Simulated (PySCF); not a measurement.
Intended: C3H9Sb, charge -1, doublet, at the geometry of the source list (a state made from the parent by changing its charge; the spin is typed, not shown lowest) (all electrons, no relativity) (in this run its highest filled SCF level lies above zero, so its values depend strongly on the basis, on diffuse functions most of all), HF/STO-3G (PySCF).

Input for PySCF:
```python
from pyscf import gto, scf

mol = gto.Mole()
mol.atom = '''
    Sb   -0.002000    0.017700    1.228800
    C     0.187300   -1.816400    0.081300
    H     0.843700   -2.515800    0.592000
    H     0.598800   -1.587800   -0.898600
    H    -0.792300   -2.272500   -0.034400
    C     1.469000    1.082400    0.042200
    H     2.465600    0.718000    0.265000
    H     1.427800    2.142100    0.266000
    H     1.259000    0.931800   -1.010900
    C    -1.654000    0.735000    0.019800
    H    -2.560700    0.202200    0.285000
    H    -1.432600    0.569600   -1.028900
    H    -1.809500    1.793700    0.192700
'''
mol.basis = 'sto-3g'
mol.charge = -1
mol.spin = 1
mol.verbose = 5
mol.build()

mf = scf.RHF(mol)
mf.kernel()
```

What the program printed (banner, timings and long lists left out):

```
PySCF version 2.14.0

[INPUT] verbose = 5
[INPUT] max_memory = 4000
[INPUT] num. atoms = 13
[INPUT] num. electrons = 79
[INPUT] charge = -1
[INPUT] spin (= nelec alpha-beta = 2S) = 1
[INPUT] symmetry False subgroup None
[INPUT] Mole.unit = angstrom
[INPUT] Symbol           X                Y                Z      unit          X                Y                Z       unit  Magmom
[...]
[INPUT] ---------------- BASIS SET ----------------
[INPUT] l, kappa, [nprim/nctr], expnt,             c_1 c_2 ...
[INPUT] Sb
[...]
                                1017.676657       0.5353281423
                                275.4230189       0.4446345422
[...]
                                114.3749494       0.3995128261
                                37.19828336       0.7001154689
[...]
                                19.07114112       0.2175436044
                                7.358239131       0.9166769611
[...]
                                2.383366187       0.0576109534
                                1.049163663       1.115578745
[...]
                                0.3515585034      -0.1972567438
                                0.1552895732      1.375495512
[...]
                                114.3749494       0.6076837186
                                37.19828336       0.3919573931
[...]
                                19.07114112       0.5777664691
                                7.358239131       0.4846460366
[...]
                                2.383366187       0.5852047641
                                1.049163663       0.543944204
[...]
                                0.3515585034      0.629032369
                                0.1552895732      0.6662832743
[...]
                                19.07114112       0.6555473627
                                7.358239131       0.286573259
[...]
                                2.383366187       0.6686785577
                                1.049163663       0.3052468245
[INPUT] C
[...]
                                13.045096         0.53532814
                                3.5305122         0.44463454
[...]
                                0.6834831         0.39951283
                                0.2222899         0.70011547
[...]
                                0.6834831         0.60768372
                                0.2222899         0.39195739
[INPUT] H
[...]
                                0.62391373        0.53532814
                                0.1688554         0.44463454

[...]
  Roothaan mo_energy =
[-1.07348394e+03 -1.60891262e+02 -1.52536848e+02 -1.52536407e+02
 -1.52536161e+02 -3.12253305e+01 -2.81900066e+01 -2.81878257e+01
 -2.81868078e+01 -1.95312072e+01 -1.95305707e+01 -1.95298546e+01
 -1.95279006e+01 -1.95277800e+01 -1.07625775e+01 -1.07530787e+01
 -1.06793697e+01 -5.06121168e+00 -3.76520908e+00 -3.75584651e+00
 -3.75301273e+00 -9.17506724e-01 -9.16286817e-01 -9.10073065e-01
 -9.05901434e-01 -9.01634399e-01 -6.88840241e-01 -6.64394060e-01
 -6.32146081e-01 -3.25760509e-01 -3.14727604e-01 -3.06843224e-01
 -2.99371685e-01 -2.95751426e-01 -2.70117457e-01 -2.68594110e-01
 -1.20112913e-01 -9.92948667e-02  1.72247763e-02  4.63452138e-01
  5.85841967e-01  7.45282785e-01  9.25697150e-01  9.34544174e-01
  9.40150019e-01  9.46404425e-01  9.54888864e-01  9.69610823e-01
  9.86285526e-01  9.92426130e-01  9.97500038e-01]
E1 = -9571.703866085456  E2 = 2823.223505185982  Ecoul = 3006.967802163814  Exc = -183.74429697783216
cycle= 17 E= -6368.5392462558  delta_E= -4e-11  |g|= 1.2e-06  |ddm|= 0.000101
[...]
                  Roothaan           | alpha              | beta
  Highest 2-occ = 0.0172248105449764 | -0.00634658562035797 | 0.0407962061882068
  Lowest 0-occ =   0.585841563140502 |  0.575307486195827 |  0.596375647898894
  1-occ =          0.463452488169056 |  0.287831378880469 |  0.639073612469088
  Roothaan mo_energy =
[-1.07348394e+03 -1.60891262e+02 -1.52536848e+02 -1.52536407e+02
 -1.52536161e+02 -3.12253304e+01 -2.81900065e+01 -2.81878255e+01
 -2.81868077e+01 -1.95312071e+01 -1.95305705e+01 -1.95298544e+01
 -1.95279005e+01 -1.95277798e+01 -1.07625788e+01 -1.07530778e+01
 -1.06793705e+01 -5.06121156e+00 -3.76520891e+00 -3.75584639e+00
 -3.75301266e+00 -9.17506589e-01 -9.16286636e-01 -9.10072937e-01
 -9.05901338e-01 -9.01634322e-01 -6.88840358e-01 -6.64394062e-01
 -6.32146327e-01 -3.25760589e-01 -3.14727828e-01 -3.06843101e-01
 -2.99371713e-01 -2.95751443e-01 -2.70117677e-01 -2.68594368e-01
 -1.20112980e-01 -9.92949740e-02  1.72248105e-02  4.63452488e-01
  5.85841563e-01  7.45282654e-01  9.25697030e-01  9.34543791e-01
  9.40150055e-01  9.46404328e-01  9.54889099e-01  9.69610773e-01
  9.86285220e-01  9.92425847e-01  9.97499809e-01]
E1 = -9571.703867516393  E2 = 2823.2235066169255  Ecoul = 3006.9678036684913  Exc = -183.7442970515658
Extra cycle  E= -6368.5392462558  delta_E= 5.46e-12  |g|= 7.68e-07  |ddm|= 1.57e-05
converged SCF energy = -6368.5392462558
```

Task: Why isn't this the intended calculation, and what should change?

Result: A restricted method was typed for an open shell. The run ends without an error, but with the result of another method (restricted open-shell): -6368.53925 Eh against -6368.54261 Eh for the correct input (2.11 kcal/mol). Signs: <S^2> 0.75 in place of 0.77. Mend: use the unrestricted one.
```diff
-mf = scf.RHF(mol)
+mf = scf.UHF(mol)
 mf.kernel()
```
